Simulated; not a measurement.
Computed with an electronic-structure code on PBE0-D4/def2-TZVP structures; ΔE is electronic, products minus reactants. CCSD(T)/CBS adds triple-zeta CCSD(T) − MP2 to the extrapolated MP2 energy (def2 sets, frozen cores). This one scheme is used for every species. DFT in def2-TZVPP. def2 core potentials past Kr. For In outer-core shells are correlated without core-valence functions, which leaves a few kJ/mol of doubt a bond. One conformer a species, not always the lowest.

`C[N](C)[In]([NH2])[Cl]` + H₂S → `C[N](C)[In]([SH])[Cl]` + NH₃  (ligand exchange at the In–N bond)

`C[N](C)[In]([NH2])[Cl]`:

Cartesian coordinates in Å:
```
C -1.066 1.620 0.278
N -0.353 0.370 0.316
C -0.054 -0.080 1.649
In 0.367 -0.514 -1.322
N 1.328 -2.278 -1.453
Cl -0.269 0.510 -3.320
H -2.029 1.541 0.803
H -0.500 2.432 0.759
H -1.273 1.921 -0.751
H 0.578 0.634 2.199
H 0.466 -1.042 1.639
H -0.974 -0.215 2.238
H 1.973 -2.483 -0.702
H 1.805 -2.417 -2.333
```

H₂S:

Z-matrix (Å, degrees):
```
S
H 1 1.341
H 1 1.341 2 92.3
```

`C[N](C)[In]([SH])[Cl]`:

```xyz
13

C    -1.092    0.575    1.075
N    -0.227   -0.228    0.252
C    -0.347   -1.644    0.488
In    1.022    0.544   -1.093
S     1.283    2.850   -1.540
Cl    2.297   -0.995   -2.287
H    -2.151    0.326    0.912
H    -0.969    1.640    0.863
H    -0.885    0.426    2.145
H    -1.370   -1.998    0.296
H    -0.102   -1.899    1.529
H     0.327   -2.208   -0.160
H     2.214    2.612   -2.481
```

NH₃:

Cartesian coordinates in Å:
```
N 0.151 0.088 0.221
H -0.024 0.837 -0.438
H 0.625 -0.649 -0.286
H -0.751 -0.277 0.503
```

| level | ΔE (kJ/mol) |
| --- | --- |
| ωB97M-V | -86.1 |
| r2SCAN | -89.2 |

(1) What does CCSD(T)/CBS give? (Estimate.)

Largest T1 diagnostic among the species: 0.014.

Answers

(1) The calculation gave: -84.3 kJ/mol. The listed levels differ from it by -1.8, -4.9 kJ/mol.

From PBE to PBE0 (25 % exact exchange), in def2-TZVPP and without D4, ΔE moves by −3.3 kJ/mol. In def2-TZVPP, CCSD(T) changes the Hartree–Fock value by +7.0 kJ/mol (the triples alone add −0.1 kJ/mol) and MP2 changes it by +4.1 kJ/mol.

CCSD(T)/CBS has its own doubt, a few kJ/mol and more with outer-core shells, so smaller differences from it don't rank the levels.

Wall-clock times of runs on species here (3 to 14 atoms): B97M-V/def2-TZVPP single point (2 runs), 0.55 to 1.2 s each on 2 threads; wB97M-V/def2-TZVPP single point (4 runs), 0.7 to 7 s each on 2 threads, plus one NVIDIA H100 GPU for 2 of the runs; PBE0-D4/def2-TZVP vibrational analysis (2 runs), 2.9 to 7.5 s each on 2 threads; PBE0-D4/def2-TZVP relaxation (4 runs), 0.6 to 51 s each on 2 threads, plus one NVIDIA H100 GPU for 2 of the runs. The processor was AMD EPYC 7R13 (where recorded). Some hosts and some GPUs were shared, and the program was a development build.
